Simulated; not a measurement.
Species: U II. Configuration: [Rn] 5f4.5 6d0.5 (fractional occupations, a model configuration). Method: scalar-relativistic Kohn-Sham, BLYP, spin-unpolarised, spherical densities, finite nucleus; Fermi nuclear charge, rms radius 5.8571 fm; computed with a radial shooting solver on a logarithmic mesh with Libxc functionals.

Local quantities along the radius. ELF = 1/(1 + alpha^2) is the electron localisation function; alpha = (tau - tau_W)/tau_unif compares the Pauli kinetic energy density with that of the uniform gas; r v_xc is r times the local exchange-correlation potential (hartree bohr). tau is taken from the large components.

| r (bohr) | ELF | alpha | r v_xc |
|---|---|---|---|
| 0.001641 | 0.999 | 0.02753 | -0.2145 |
| 0.00226 | 0.999 | 0.03512 | -0.2555 |
| 0.003112 | 0.998 | 0.04827 | -0.3043 |
| 0.004251 | 0.995 | 0.07227 | -0.3575 |
| 0.005854 | 0.985 | 0.1234 | -0.4137 |
| 0.007998 | 0.946 | 0.2385 | -0.4635 |
| 0.01101 | 0.781 | 0.5292 | -0.5022 |
| 0.01505 | 0.456 | 1.092 | -0.5287 |
| 0.02072 | 0.342 | 1.387 | -0.5731 |
| 0.02831 | 0.552 | 0.9011 | -0.7018 |
| 0.03899 | 0.741 | 0.5914 | -0.8449 |
| 0.05369 | 0.614 | 0.7936 | -0.9016 |
| 0.07335 | 0.352 | 1.357 | -0.9131 |
| 0.101 | 0.574 | 0.8623 | -1.111 |
| 0.138 | 0.685 | 0.6781 | -1.236 |
| 0.19 | 0.323 | 1.448 | -1.147 |
| 0.2596 | 0.567 | 0.8732 | -1.376 |
| 0.3575 | 0.688 | 0.6739 | -1.475 |
| 0.4884 | 0.329 | 1.428 | -1.247 |
| 0.6726 | 0.572 | 0.8657 | -1.316 |
| 0.9263 | 0.545 | 0.9129 | -1.275 |
| 1.265 | 0.377 | 1.286 | -1.148 |
| 1.743 | 0.572 | 0.8657 | -1.117 |
| 2.381 | 0.420 | 1.174 | -0.9368 |
| 3.279 | 0.075 | 3.503 | -0.7052 |
| 4.479 | 0.010 | 9.718 | -0.5315 |
| 6.168 | 0.002 | 21.09 | -0.3744 |
| 8.427 | 0.000 | 67.62 | -0.2542 |
| 11.6 | 0.000 | 455.9 | -0.1644 |

On this mesh the ELF has minima near r = 0.021, 0.073, 0.19, 0.49, 1.3 bohr, which separate the shells, and maxima near 0.039 (0.74), 0.12 (0.69), 0.30 (0.71), 0.79 (0.65), 1.7 (0.57).

Run time: the calculation behind this needed 0.2 s on one thread of Arm Neoverse V2. The host was shared with other jobs, which can slow a run.
